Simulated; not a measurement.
System: C3H5, charge 1, singlet. This is the allyl cation, whose ground state is the closed-shell singlet. C3H5+ (parent SMILES C=C[CH2], singlet).
B3LYP-D3(BJ)/def2-TZVP minimum from the program:
```
C
C 1 1.3770
C 1 1.3770 2 118.57
H 1 1.0830 2 120.72 3 -180.00
H 3 1.0852 1 121.63 4 0.00
H 2 1.0852 1 121.63 4 0.00
H 2 1.0856 6 117.28 1 -180.00
H 3 1.0856 5 117.28 1 180.00
```
Charge +1, spin multiplicity 1.

Total energies in cc-pVDZ, 16 correlated electrons, 3 frozen orbitals. UHF or UKS for unpaired electrons; spin-orbit terms are left out. Cores are frozen in correlated methods. No relativity. The restricted determinant of C3H5+ (parent SMILES [CH2]C=C, singlet) is unstable towards broken spin symmetry in at least one set run. The spin of C3H5+ (parent SMILES [CH2]C=C, singlet) was assumed, and the state is the lowest solution found for it.

| method | program | energy (Eh) | minus CCSDT(Q) (mEh) |
|---|---|---|---|
| HF | unnamed code | -116.20249 | 426.28 |
| MP2 | unnamed code | -116.57253 | 56.23 |
| CCSD | unnamed code | -116.61093 | 17.83 |
| CCSD(T) | unnamed code | -116.62659 | 2.18 |
| CCSDT(Q) | unnamed code | -116.62877 | 0.00 |

Rough core times of the program's runs on a shared machine: CCSD(T) under 20 s, CCSDT(Q) 2 min.
